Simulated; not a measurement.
The neptunium ion Np8+, 85 electrons, occupied as [Xe] 4f14 5d10 5f1 6s1 6p5 (not the ground configuration). Method: non-relativistic Kohn-Sham, PBE, spin-polarised, spherical densities, point nucleus; open shells are filled with parallel spins first (spin-orbit coupling, left out, can overturn this in heavy ions); relativity is left out, which matters for an element this heavy; computed with a radial shooting solver on a logarithmic mesh with Libxc functionals. Some entries of the table are withheld. Estimate them.

| orbital | occ. | eigenvalue (eV) | r(max) (bohr) | <r^2> (bohr^2) |
|---|---|---|---|---|
| 1s up | 1 | -102851.3 | 0.01080 | 0.0003531 |
| 1s down | 1 | -102851.1 | 0.01080 | 0.0003531 |
| 2s up | 1 | -17969.64 | 0.05840 | 0.005418 |
| 2s down | 1 | -17969.57 | 0.05840 | 0.005418 |
| 2p up | 3 | -17395.18 | 0.04519 | 0.003977 |
| 2p down | 3 | -17395.08 | 0.04519 | 0.003977 |
| 3s up | 1 | -4629.038 | 0.1577 | 0.03260 |
| 3s down | 1 | -4628.777 | 0.1577 | 0.03260 |
| 3p up | 3 | -4347.611 | 0.1477 | 0.02972 |
| 3p down | 3 | -4347.356 | 0.1477 | 0.02972 |
| 3d up | 5 | -3821.886 | 0.1151 | 0.02246 |
| 3d down | 5 | -3821.684 | 0.1151 | 0.02246 |
| 4s up | 1 | -1257.968 | 0.3435 | 0.1460 |
| 4s down | 1 | -1257.770 | 0.3435 | 0.1460 |
| 4p up | 3 | -1127.649 | 0.3401 | 0.1464 |
| 4p down | 3 | -1127.439 | 0.3401 | 0.1463 |
| 4d up | 5 | -884.6353 | 0.3274 | 0.1449 |
| 4d down | 5 | -884.4053 | 0.3274 | 0.1449 |
| 4f up | 7 | -547.9033 | 0.2773 | 0.1357 |
| 4f down | 7 | -547.6196 | 0.2773 | 0.1356 |
| 5s up | 1 | -361.0689 | 0.7034 | 0.6063 |
| 5s down | 1 | -360.0784 | 0.7033 | 0.6050 |
| 5p up | 3 | -309.9240 | 0.7238 | 0.6572 |
| 5p down | 3 | -308.8740 | 0.7236 | 0.6552 |
| 5d up | 5 | (1) | 0.7735 | 0.7994 |
| 5d down | 5 | (2) | 0.7728 | 0.7946 |
| 6s up | 1 | -131.3698 | 1.427 | 2.445 |
| 6s down | 0 | -128.7525 | 1.425 | 2.458 |
| 5f up | 1 | -114.8846 | 0.9145 | 1.317 |
| 6p up | 3 | -113.9539 | 1.519 | 2.802 |
| 5f down | 0 | -113.0999 | 0.9098 | 1.301 |
| 6p down | 2 | -111.4260 | 1.520 | 2.832 |

Answer. 
(1) 5d up eigenvalue (eV): -219.9604
(2) 5d down eigenvalue (eV): -218.7274

Run time: the calculation behind this needed 0.26 s of wall time on one thread (processor not recorded).
